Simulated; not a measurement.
Trend from Tl to U: ionisation energy by Delta-SCF between NIST ground configurations, and size. Method: scalar-relativistic Kohn-Sham, r2SCAN, spin-unpolarised, spherical densities, finite nucleus; meta-GGA in the generalised Kohn-Sham scheme; Fermi nuclear charge, rms radius of each element as measured or else 0.836 A^(1/3) + 0.57 fm; computed with a radial shooting solver on a logarithmic mesh with Libxc functionals.

[
 {"species": "Tl", "configuration": "[Hg] 6p1", "configuration of the ion": "[Hg]", "IE (eV)": "4.947", "NIST (eV)": "6.108", "kind": "exp.", "outermost": "6p", "<r> outermost (bohr)": "3.78"},
 {"species": "Pb", "configuration": "[Hg] 6p2", "configuration of the ion": "[Hg] 6p1", "IE (eV)": "6.557", "NIST (eV)": "7.417", "kind": "exp.", "outermost": "6p", "<r> outermost (bohr)": "3.33"},
 {"species": "Bi", "configuration": "[Hg] 6p3", "configuration of the ion": "[Hg] 6p2", "IE (eV)": "8.014", "NIST (eV)": "7.286", "kind": "exp.", "outermost": "6p", "<r> outermost (bohr)": "3.03"},
 {"species": "Po", "configuration": "[Hg] 6p4", "configuration of the ion": "[Hg] 6p3", "IE (eV)": "9.398", "NIST (eV)": "8.418", "kind": "exp.", "outermost": "6p", "<r> outermost (bohr)": "2.80"},
 {"species": "At", "configuration": "[Hg] 6p5", "configuration of the ion": "[Hg] 6p4", "IE (eV)": "10.749", "NIST (eV)": "9.318", "kind": "exp.", "outermost": "6p", "<r> outermost (bohr)": "2.62"},
 {"species": "Rn", "configuration": "[Rn]", "configuration of the ion": "[Hg] 6p5", "IE (eV)": "12.085", "NIST (eV)": "10.749", "kind": "exp.", "outermost": "6p", "<r> outermost (bohr)": "2.47"},
 {"species": "Fr", "configuration": "[Rn] 7s1", "configuration of the ion": "[Rn]", "IE (eV)": "3.670", "NIST (eV)": "4.073", "kind": "exp.", "outermost": "7s", "<r> outermost (bohr)": "5.76"},
 {"species": "Ra", "configuration": "[Rn] 7s2", "configuration of the ion": "[Rn] 7s1", "IE (eV)": "5.407", "NIST (eV)": "5.278", "kind": "exp.", "outermost": "7s", "<r> outermost (bohr)": "4.82"},
 {"species": "Ac", "configuration": "[Rn] 6d1 7s2", "configuration of the ion": "[Rn] 7s2", "IE (eV)": "4.969", "NIST (eV)": "5.380", "kind": "exp.", "outermost": "7s", "<r> outermost (bohr)": "4.40"},
 {"species": "Th", "configuration": "[Rn] 6d2 7s2", "configuration of the ion": "[Rn] 6d1 7s2", "IE (eV)": "6.117", "NIST (eV)": "6.307", "kind": "exp.", "outermost": "7s", "<r> outermost (bohr)": "4.10"},
 {"species": "Pa", "configuration": "[Rn] 5f2 6d1 7s2", "configuration of the ion": "[Rn] 5f2 7s2", "IE (eV)": "5.262", "NIST (eV)": "5.9", "kind": "semi-emp.", "outermost": "7s", "<r> outermost (bohr)": "4.19"},
 {"species": "U", "configuration": "[Rn] 5f3 6d1 7s2", "configuration of the ion": "[Rn] 5f3 7s2", "IE (eV)": "5.287", "NIST (eV)": "6.194", "kind": "exp.", "outermost": "7s", "<r> outermost (bohr)": "4.12"}
]

Reference values: NIST Atomic Spectra Database (exp. = measured, semi-emp. = semi-empirical, theory = theoretical value adopted there). Spin polarisation and multiplet splitting are left out, so open shells lie too high by an amount that depends on their filling. Spin-orbit splitting is averaged out at the scalar-relativistic level.

Beside tabulated values, note that spin-unpolarised runs miss the spin-polarisation part of the exchange energy of open shells, and scalar-relativistic runs lack spin-orbit coupling.

Time and hardware: 24 timed runs behind this needed 0.18 to 0.24 s of wall time each (median 0.2 s), on one thread (processor not recorded).
